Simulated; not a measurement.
Reactions of C2H9BSn (`C[B](C)[SnH3]`).

Program: an electronic-structure code. Geometries: PBE0-D4/def2-TZVP. ΔE: electronic, gas phase. CBS: MP2 limit from def2 TZ/QZ plus the TZ coupled-cluster correction, frozen cores. This one scheme is used for every species. Functionals use def2-TZVPP. Elements past krypton have def2 core potentials. For Ga, Se, Sn outer-core shells are correlated without core-valence functions, which leaves a few kJ/mol of doubt a bond. Scalar relativity is left out up to krypton. Each species was taken in one conformer, which may not be the lowest.

```tsv
reaction	ωB97X-V (kJ/mol)	B2PLYP (kJ/mol)	CCSD/CBS(def2) (kJ/mol)	MP2/CBS(def2) (kJ/mol)	CCSD(T)/CBS(def2) (kJ/mol)
`C[B](C)[SnH3]` + H₂Se → `[SeH][SnH3]` + `CBC`	-83	-87	-84	-86	-82
`C[B](C)[SnH3]` + `C=[CH][AlH2]` → `C=[C]([AlH2])[SnH3]` + `CBC`	7	6	8	3	7
`C[B](C)[SnH3]` + `O[SiH2][SiH2][ZnH]` → `C[B](C)[ZnH]` + `O[SiH2][SiH2][SnH3]`	20	21	22	20	21
`C[B](C)[SnH3]` + `FCC[SiH3]` → `CB(C)C[SiH3]` + `F[CH2][SnH3]`	-24	-24	-21	-25	-23
`C[B](C)[SnH3]` + `N[SiH3]` → `[SiH3][NH][SnH3]` + `CBC`	-12	-12	-10	-10	-9
`C[B](C)[SnH3]` + `N=CS` → `N=C[S][SnH3]` + `CBC`	-61	-65	-61	-65	-61
`C[B](C)[SnH3]` + H₂S → `CB(C)S` + `[SnH4]`	-103	-103	-92	-96	-94
`C[B](C)[SnH3]` + H–F → `C[B](F)[SnH3]` + CH₄	-148	-153	-138	-132	-137
`C[B](C)[SnH3]` + `[SiH3][GaH2]` → `[GaH2][SnH3]` + `CB(C)[SiH3]`	-25	-27	-24	-23	-23
`C[B](C)[SnH3]` + `BC` → `BCB(C)C` + `[SnH4]`	-31	-27	-22	-21	-22
```

Largest T1 diagnostic: 0.015, for `N=C[S][SnH3]`.

Wall times of runs on species here (2 to 16 atoms): PBE0-D4/def2-TZVPP single point (27 runs), 0.15 to 7 s each; wB97X-V/def2-TZVPP single point (27 runs), 0.4 to 14 s each; CCSD(T)/def2-TZVPP single point (25 runs), 0.25 s to 19 min each; PBE0-D4/def2-TZVP vibrational analysis (21 runs), 1.2 s to 4.9 min each. They ran on 2 to 4 threads of various AMD EPYC, Arm Neoverse and Intel Xeon processors (where recorded). Some hosts were shared with other jobs. The program was a development build.
